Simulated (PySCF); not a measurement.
Planning a core-ionisation job on `C=C(O[SiH3])C`.

Method: delta-SCF UKS HF, pcX-2 on the ionised atom, pcseg-1 elsewhere, spin-free X2C (PySCF 2.14.0). Geometry: PBE0-D3(BJ)/def2-SVP. Work: ΔSCF core ionisation, 6 holes, density fitting. The command runs a driver script over a list of jobs; the input below is this job's line of settings and its coordinates in Å.

Command:
```bash
OMP_NUM_THREADS=1 python probes_run.py task.json out
```

Input:
```
{"job": {"kind": "xps", "xc": "HF"}, "charge": 0, "multiplicity": 1}
C     -0.501634     0.951458     0.997166
C     -0.574110    -0.011590     0.068456
C     -1.841712    -0.632039    -0.416580
O      0.507583    -0.545530    -0.554532
Si     2.115036    -0.104555    -0.343737
H     -1.409897     1.337635     1.459663
H      0.450220     1.378218     1.323940
H     -1.814231    -1.720450    -0.250209
H     -1.942625    -0.475612    -1.502594
H     -2.718948    -0.211855     0.090625
H      2.311937     1.340380    -0.665043
H      2.878708    -0.956996    -1.291656
H      2.551271    -0.360951     1.061061
```

Hardware: one thread of an Arm Neoverse V1, no GPU, on a shared host. PySCF's memory limit was set to 1760 MB.

Q: How large is the largest of the mixed bases?

A: 156 functions.

Q: Estimate the wall time.

A: About 26 s. The run took 106 SCF cycles in all, 4.3 s a hole on average.

Q: How much memory does it need at the peak?

A: About 0.62 GiB. Peak memory is the resident size of the whole Python process, interpreter and libraries included.

Q: At this speed, how long would 20000 such jobs take on 64 cores, one job a core?

A: 20000/64 gives 313 rounds of 26 s, about 2.3 h of wall time and 140 core-hours, if the jobs don't slow each other.

The host was shared with other jobs, so the times are rough.
